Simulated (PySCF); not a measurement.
Species: C4H11ClSi2.
Atom-mapped SMILES: `[CH3:1][Si@H:2]1[CH2:3][Si@@H:4]([CH2:5][Cl:6])[CH2:7]1` (hydrogens: H8, H9, H10 on C1; H11 on Si2; H12, H13 on C3; H14 on Si4; H15, H16 on C5; H17, H18 on C7)

Geometry (PBE0-D3(BJ)/def2-SVP, Å), atoms numbered from 1 in this order:
```
atom  x, y, z in Å
C1     2.0614    1.2329   -0.0319
Si2    1.3431   -0.4941    0.1191
C3    -0.0538   -0.6158    1.4104
Si4   -1.2783   -0.6102   -0.0335
C5    -2.0402    1.1094   -0.2602
Cl6   -3.0028    1.5252    1.1955
C7     0.1202   -0.9167   -1.2856
H8     2.6153    1.5089    0.8788
H9     1.2646    1.9780   -0.1822
H10    2.7529    1.2967   -0.8866
H11    2.4440   -1.4947    0.2967
H12   -0.1621    0.1882    2.1533
H13   -0.0433   -1.5803    1.9442
H14   -2.3866   -1.6130    0.0045
H15   -1.2692    1.8846   -0.3827
H16   -2.7093    1.1564   -1.1321
H17    0.1799   -1.9814   -1.5682
H18    0.1495   -0.3170   -2.2075
```

Method used: PySCF, TDDFT wB97X-D/def2-SVPD, vertical, gas phase, core orbitals frozen in the response.

Kohn–Sham orbitals with the atoms that hold most of them (Löwdin shares over 4%, at most four atoms; ? is withheld):

```
orbital  ε (eV)                              atoms
 HOMO-3  -10.44                    Cl6 74%, C5 13%
 HOMO-2  -10.32   C7 24%, C3 15%, Si2 14%, Si4 11%
 HOMO-1   -9.94                                  ?
   HOMO       ?   C7 20%, Si4 14%, C3 13%, Si2 13%
   LUMO    1.66                                  ?
 LUMO+1    2.07    Si2 20%, Si4 11%, C1 10%, C3 8%
 LUMO+2    2.37  Si4 14%, Si2 11%, Cl6 10%, H17 8%
```

Question: Which atoms hold the HOMO-1, and with what shares?

Answer: Cl6 (bonded to C) 36%; C3 (bonded to 2 Si and 2 H) 18%; Si4 (bonded to 3 C and H) 12%; C5 (bonded to Cl, Si and 2 H) 9%. By element: chlorine 36%, carbon 27% or more, silicon 12% or more.

Question: Give the leading atoms of the LUMO.

Answer: Cl6 (bonded to C) 27%; Si4 (bonded to 3 C and H) 13%; C5 (bonded to Cl, Si and 2 H) 12%; C7 (bonded to 2 Si and 2 H) 9%. By element: chlorine 27%, carbon 21% or more, silicon 13% or more.

Question: What is the HOMO energy, and the HOMO–LUMO gap?

Answer: ε(HOMO) = -9.39 eV; the gap is 11.05 eV (0.4061 hartree).

Question: How does S1 compare with the orbital gap of 11.05 eV?

Answer: S1 is at 6.64 eV (f = 0.024), 4.41 eV below the gap, made of HOMO→LUMO (67%), HOMO-1→LUMO (12%). Without the coupling terms of the response equations the lowest excitation would equal the gap.

Next come S2 at 6.97 eV (f 0.0051), HOMO-1→LUMO (35%), HOMO→LUMO (12%), HOMO→LUMO+1 (11%); S3 at 7.14 eV (f 0.012), HOMO→LUMO+1 (40%), HOMO→LUMO+3 (19%), HOMO→LUMO+5 (13%); S4 at 7.24 eV (f 0.0033), HOMO-3→LUMO (64%), HOMO-3→LUMO+5 (10%), HOMO-3→LUMO+4 (8%); S5 at 7.56 eV (f 0.0038), HOMO→LUMO+2 (44%), HOMO→LUMO+1 (16%), HOMO→LUMO+5 (16%).

One conformer stands for the species.

Time and hardware: the TDDFT wB97X-D/def2-SVPD run behind this (18 atoms in its input) took 1.8 min on one thread (processor not recorded).
